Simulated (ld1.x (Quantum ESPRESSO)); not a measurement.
## PBE PAW dataset for U (Z = 92), fully relativistic all-electron reference.

```
Element                 : U (Z = 92)
Generator               : ld1.x (Quantum ESPRESSO) 7.5
Type                    : PAW
Functional              : PBE
Relativity              : fully relativistic
Frozen core             : [Xe] 4f14 5d10 6s2
Valence charge          : 12
Reference configuration : 5f3 6p6 6d1 7s2 7p0
Partial waves           : 7s (bound): rcut 2.90, rcutus 3.55 bohr; 7s channel at 1.25 Ry: rcut 2.90, rcutus 3.55 bohr; 6p (bound): rcut 0.60, rcutus 0.70 bohr; 7p (bound, empty): rcut 0.60, rcutus 0.70 bohr; 6d (bound): rcut 3.10, rcutus 3.50 bohr; 6d channel at 2.25 Ry: rcut 3.10, rcutus 3.50 bohr; 5f (bound): rcut 1.25, rcutus 1.65 bohr; 5f channel at 0.3 Ry: rcut 1.25, rcutus 1.65 bohr
Local potential         : all-electron potential smoothed inside 2.60 bohr (lloc = -1)
Core correction         : a·sin(br)/r model core, default radius (ld1.x builds one for every PAW set, though the input has nlcc=.false.)
Augmentation charge     : PSQ, inside the norm-conserving radii
```

Open shells are filled in proportion to 2j + 1 (rel_dist='average').

All-electron outer shells of the reference configuration (PBE, scalar-relativistic, ld1.x):

```tsv
shell	level (eV)	outermost node (bohr)	outermost maximum (bohr)
5d	-98.98	0.43	0.80
6s	-47.86	0.78	1.35
6p	-23.24	0.89	1.61
7s	-4.23	1.75	3.50
5f	-3.34	0.44	1.05
6d	-2.33	1.07	2.41
7p	-1.15	2.22	4.97
```

(1) Is a potential produced?

## Answers

(1) No. ld1.x (Quantum ESPRESSO) 7.5 stopped with "new_paw_hamiltonian: negative rho": the spherical valence density built from the smooth waves and the augmentation charge turned negative at some radius. The 6p radius of 0.70 bohr lies inside the outermost node of the all-electron wave at 0.89 bohr.

Cost: the calculation behind this lasted 0.24 s of wall time on one thread (processor not recorded).
